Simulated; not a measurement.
CH5BClFOSi can be A, `FCB(Cl)O[SiH3]`, or B, `FCO[SiH2]BCl`.

Gas-phase electronic energies from the program, PBE0-D4/def2-TZVP geometries. CBS: MP2 limit from def2 TZ/QZ plus the TZ coupled-cluster correction, frozen cores. Functionals use def2-TZVPP. B3LYP here is the variant with VWN-RPA as its local correlation; programs differ in this. Each species was taken in one conformer, which may not be the lowest.

A:

Z-matrix (Å, degrees):
```
C
B 1 1.572
F 1 1.382 2 112.8
H 1 1.098 2 110.1 3 121.5
H 1 1.098 2 110.1 3 -121.5
O 2 1.332 1 122.8 3 -0.1
Cl 2 1.780 1 116.4 3 179.9
Si 6 1.666 2 133.8 1 -180.0
H 8 1.482 6 109.6 2 60.4
H 8 1.482 6 109.5 2 -60.9
H 8 1.479 6 105.9 2 179.8
```

B:

Z-matrix (Å, degrees):
```
C
O 1 1.367
F 1 1.384 2 110.4
H 1 1.097 2 112.0 3 118.3
H 1 1.092 2 109.0 3 -117.9
Si 2 1.667 1 122.5 3 -56.8
B 6 2.015 2 113.9 1 77.9
H 6 1.486 2 105.0 1 -162.0
H 6 1.492 2 108.6 1 -45.0
Cl 7 1.742 6 117.3 2 -170.8
H 7 1.192 6 126.1 2 10.8
```

Which isomer does CCSD(T)/CBS put lower? Give the gap. (An estimate is asked.)

The calculation gave: A, by 50.5 kcal/mol.

Give E(B) − E(A) in kcal/mol with B2PLYP, B3LYP, CCSD/def2-TZVPP, PBE0-D4, ωB97M-V, MP2/def2-TZVPP, PBE-D4. (An estimate is asked.)

Computed: B2PLYP 50.8, B3LYP 50.0, CCSD/def2-TZVPP 50.3, PBE0-D4 48.8, ωB97M-V 51.1, MP2/def2-TZVPP 52.2, PBE-D4 47.4. None reverses the order clearly.

Largest T1 diagnostic: 0.013.

From PBE to PBE0 (25 % exact exchange), in def2-TZVPP and without D4, E(B) − E(A) moves by +1.4 kcal/mol.

Wall times of runs on species here (11 atoms): PBE-D4/def2-TZVPP single point (2 runs), 2.5 to 2.9 s each; PBE0-D4/def2-TZVPP single point (2 runs), 3.2 to 3.8 s each; wB97M-V/def2-TZVPP single point (2 runs), 12 s each; PBE0-D4/def2-TZVP relaxation (2 runs), 33 s to 4.4 min each; CCSD(T)/def2-TZVPP single point (2 runs), 3.1 to 3.9 min each. They ran on 4 threads of Arm Neoverse V2 or Intel Xeon Platinum 8259CL. The hosts were shared, so the times are rough. The program was a development build.
